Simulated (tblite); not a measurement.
A geometry optimisation, step by step.

Compound: C6H12B2FN.
Numbering: `[BH2:1][NH:2][B:3]([CH:4]=[CH2:5])[C@H:6]1[CH2:7][C@H:8]([F:9])[CH2:10]1` (hydrogens: H11, H12 on B1; H13 on N2; H14 on C4; H15, H16 on C5; H17 on C6; H18, H19 on C7; H20 on C8; H21, H22 on C10)

Computed with GFN2-xTB (tblite), gas phase: L-BFGS steps from a force-field or distance-geometry start until the largest atomic force falls under 0.01 eV/Å. 5 of its 232 geometries are shown.

Step 0: E = -789.4657 eV, largest atomic force 2.829 eV/Å
```
atom  x, y, z in Å  |  force x, y, z in eV/Å
B1     -1.329    2.479    0.896   -0.219  -1.419  -1.834
N2     -0.529    1.940   -0.271   -2.415  -1.095   0.987
B3     -0.462    0.418   -0.277   -0.556   1.603  -0.083
C4     -1.634   -0.447   -0.895   -0.812   1.082   0.667
C5     -2.833   -0.279   -0.293    1.327  -0.080  -0.798
C6      0.707   -0.367    0.365   -0.651   1.123  -0.462
C7      1.115   -1.649   -0.338   -0.219  -2.126   1.576
C8      2.514   -1.335    0.233   -0.321   0.430  -1.431
F9      2.552   -1.520    1.607    0.703  -0.573  -0.849
C10     2.107    0.116   -0.029    0.809   1.020   1.376
H11    -1.394    1.904    1.944    0.662   0.471  -0.449
H12    -2.307    3.129    0.603    0.977   0.162   0.256
H13    -0.966    2.253   -1.163    0.618  -0.046   0.956
H14    -1.475   -1.139   -1.708   -0.207  -0.105   0.040
H15    -2.841    0.455    0.516   -0.547  -0.422  -0.363
H16    -3.720   -0.817   -0.608    0.123   0.140   0.375
H17     0.692   -0.488    1.473   -0.223   0.014  -0.862
H18     0.648   -2.561    0.105    0.235   0.317  -0.806
H19     1.085   -1.596   -1.442   -0.027  -0.194   0.837
H20     3.357   -1.721   -0.337    0.444  -0.323   0.748
H21     2.501    0.834    0.710    0.270   0.051  -0.755
H22     2.202    0.412   -1.091    0.030  -0.028   0.874
```

Step 58: E = -791.5166 eV, largest atomic force 0.096 eV/Å
```
atom  x, y, z in Å  |  force x, y, z in eV/Å
B1     -0.485    2.590    0.878   -0.029   0.010  -0.030
N2     -1.060    1.676   -0.025    0.003   0.006   0.027
B3     -0.804    0.286   -0.182    0.047  -0.004   0.026
C4     -1.760   -0.605   -1.032   -0.005  -0.009  -0.054
C5     -3.087   -0.561   -1.012   -0.035   0.062  -0.033
C6      0.455   -0.358    0.539    0.058  -0.005   0.010
C7      1.041   -1.722    0.094    0.021  -0.023   0.024
C8      2.430   -1.090   -0.010    0.054   0.012  -0.025
F9      3.298   -1.532    0.968   -0.005   0.005  -0.037
C10     1.846    0.291    0.296    0.014  -0.030   0.046
H11     0.274    2.211    1.684   -0.034   0.062  -0.049
H12    -0.800    3.717    0.815   -0.008   0.002   0.030
H13    -1.782    2.055   -0.625    0.010  -0.083   0.035
H14    -1.313   -1.369   -1.655    0.037  -0.055  -0.060
H15    -3.624    0.142   -0.397   -0.020   0.076   0.053
H16    -3.703   -1.231   -1.590   -0.022  -0.049  -0.014
H17     0.240   -0.393    1.611    0.050   0.035  -0.015
H18     0.984   -2.510    0.841   -0.002  -0.022   0.014
H19     0.683   -2.115   -0.854   -0.063   0.072   0.000
H20     2.965   -1.206   -0.958   -0.009  -0.016   0.004
H21     2.310    0.764    1.159   -0.050   0.008  -0.002
H22     1.881    0.979   -0.548   -0.014  -0.055   0.049
```

Step 116: E = -791.5489 eV, largest atomic force 0.064 eV/Å
```
atom  x, y, z in Å  |  force x, y, z in eV/Å
B1     -0.544    2.633    0.841   -0.014  -0.009   0.006
N2     -1.119    1.621    0.052   -0.004  -0.010  -0.016
B3     -0.782    0.250   -0.117    0.000  -0.001   0.012
C4     -1.716   -0.630   -1.012   -0.001   0.017  -0.026
C5     -3.030   -0.469   -1.128   -0.016  -0.001   0.010
C6      0.482   -0.374    0.619    0.036   0.047   0.001
C7      1.044   -1.746    0.176    0.017  -0.003  -0.005
C8      2.409   -1.109   -0.087    0.012   0.047  -0.003
F9      3.406   -1.594    0.734   -0.004   0.033  -0.029
C10     1.873    0.260    0.341    0.014   0.000   0.018
H11     0.400    2.405    1.484    0.039  -0.020   0.046
H12    -1.034    3.698    0.849   -0.011   0.006  -0.029
H13    -1.934    1.905   -0.478   -0.009  -0.008   0.003
H14    -1.276   -1.453   -1.565   -0.016  -0.008  -0.004
H15    -3.557    0.305   -0.589    0.000  -0.015  -0.017
H16    -3.650   -1.113   -1.735    0.021   0.021   0.017
H17     0.282   -0.376    1.694   -0.015   0.009  -0.015
H18     1.080   -2.499    0.960   -0.015  -0.019   0.027
H19     0.587   -2.180   -0.708   -0.014  -0.021  -0.019
H20     2.800   -1.180   -1.107   -0.015  -0.021   0.011
H21     2.381    0.653    1.219   -0.009  -0.003  -0.009
H22     1.887    1.014   -0.444    0.005  -0.043   0.021
```

Step 173: E = -791.5767 eV, largest atomic force 0.047 eV/Å
```
atom  x, y, z in Å  |  force x, y, z in eV/Å
B1     -0.605    2.627    0.930   -0.018   0.013   0.003
N2     -1.116    1.625    0.087   -0.010  -0.016  -0.011
B3     -0.732    0.267   -0.081   -0.011  -0.008   0.000
C4     -1.538   -0.598   -1.106   -0.032   0.007  -0.021
C5     -2.852   -0.505   -1.293    0.040   0.002   0.011
C6      0.479   -0.320    0.766   -0.001   0.008  -0.010
C7      0.987   -1.744    0.440   -0.008   0.009   0.024
C8      2.177   -1.123   -0.289    0.013  -0.036  -0.011
F9      3.406   -1.665    0.020   -0.014   0.020  -0.004
C10     1.875    0.228    0.358    0.016  -0.024  -0.002
H11     0.269    2.380    1.664    0.007   0.010   0.005
H12    -1.075    3.700    0.882    0.001   0.004   0.005
H13    -1.883    1.907   -0.510    0.001   0.023   0.008
H14    -1.008   -1.339   -1.697   -0.022   0.027   0.031
H15    -3.460    0.185   -0.726    0.023  -0.019  -0.019
H16    -3.391   -1.127   -1.991    0.007  -0.004   0.000
H17     0.275   -0.180    1.829    0.010   0.001  -0.008
H18     1.318   -2.280    1.327    0.005  -0.020   0.003
H19     0.336   -2.389   -0.143    0.017   0.003  -0.006
H20     2.106   -1.132   -1.381   -0.007  -0.003   0.003
H21     2.526    0.407    1.211   -0.001   0.002   0.011
H22     1.897    1.095   -0.298   -0.019   0.003  -0.012
```

Step 231: E = -791.5873 eV, largest atomic force 0.008 eV/Å
```
atom  x, y, z in Å  |  force x, y, z in eV/Å
B1     -0.802    2.633    1.165    0.004   0.001  -0.002
N2     -1.229    1.633    0.273    0.000   0.000   0.002
B3     -0.702    0.345   -0.011    0.001  -0.002   0.003
C4     -1.360   -0.491   -1.158    0.000   0.000   0.001
C5     -2.651   -0.476   -1.471    0.003   0.000   0.002
C6      0.562   -0.205    0.779    0.007  -0.003  -0.002
C7      0.926   -1.701    0.620    0.002  -0.002  -0.005
C8      2.062   -1.308   -0.324   -0.004   0.004   0.002
F9      3.286   -1.868   -0.031   -0.001   0.003   0.002
C10     1.907    0.156    0.085    0.001   0.000   0.003
H11     0.130    2.453    1.846   -0.002   0.002   0.000
H12    -1.392    3.646    1.205    0.000  -0.004   0.002
H13    -2.031    1.878   -0.294   -0.002   0.002  -0.003
H14    -0.723   -1.155   -1.734   -0.005   0.003   0.001
H15    -3.362    0.130   -0.929   -0.001   0.001  -0.001
H16    -3.071   -1.083   -2.259    0.000  -0.005  -0.004
H17     0.542    0.109    1.823    0.001   0.001  -0.005
H18     1.315   -2.141    1.536   -0.003   0.001  -0.002
H19     0.161   -2.355    0.206    0.002   0.004   0.005
H20     1.882   -1.514   -1.383   -0.001  -0.002  -0.002
H21     2.680    0.458    0.786    0.000  -0.001   0.003
H22     1.860    0.877   -0.729   -0.001  -0.002   0.000
```

Question: Summarise the path.

Answer: The energy falls by 48.92 kcal/mol from step 0 to step 231; nine tenths of that is first reached at step 39. It rises by more than 0.2 meV at step 139. The largest force goes from 2.829 to 0.008 eV/Å. Among the bonds B1–N2 changes most, from 1.514 to 1.406 Å; the atoms move by 1.199 Å rms after alignment.

Question: Follow the three bonds and two angles with the largest change from start to end.

Answer: 
```csv
step,E above end (kcal/mol),largest force (eV/Å),B1–N2 (Å),N2–B3 (Å),B3–C6 (Å),B1–N2–B3 (°),F9–C8–H20 (°)
0,48.92,2.829,1.514,1.523,1.548,112.5,116.7
10,18.28,0.516,1.393,1.438,1.585,122.4,105.9
20,12.81,0.307,1.395,1.444,1.596,126.9,106.0
30,9.92,0.351,1.393,1.436,1.577,130.7,103.7
40,4.38,0.375,1.403,1.424,1.582,128.5,106.1
50,2.32,0.141,1.407,1.421,1.585,128.6,105.5
60,1.52,0.169,1.407,1.422,1.591,129.7,105.6
70,1.20,0.070,1.406,1.421,1.590,131.2,105.6
80,1.07,0.040,1.407,1.422,1.589,131.5,105.7
90,1.00,0.031,1.407,1.422,1.588,131.6,105.8
100,0.95,0.032,1.406,1.421,1.590,131.3,105.7
110,0.93,0.025,1.407,1.422,1.590,131.2,105.9
121,0.81,0.067,1.406,1.422,1.592,131.1,105.7
131,0.62,0.044,1.406,1.421,1.590,131.9,106.0
141,0.52,0.024,1.406,1.422,1.592,131.6,106.2
151,0.50,0.016,1.406,1.422,1.592,131.1,106.2
161,0.40,0.078,1.407,1.422,1.591,130.9,106.2
171,0.26,0.038,1.406,1.420,1.590,130.6,106.4
181,0.22,0.017,1.406,1.422,1.591,131.0,106.2
191,0.20,0.022,1.407,1.422,1.591,131.3,106.2
201,0.15,0.032,1.406,1.421,1.591,131.1,106.2
211,0.12,0.041,1.407,1.421,1.592,131.0,106.2
221,0.01,0.020,1.406,1.421,1.591,131.1,106.0
231,0.00,0.008,1.406,1.421,1.589,131.2,106.0
```

What follows is the cost of the whole relaxation. Time: 6.6 s wall, 5.9 s CPU. Hardware: Intel Xeon at 2.50 GHz, one thread (shared host).
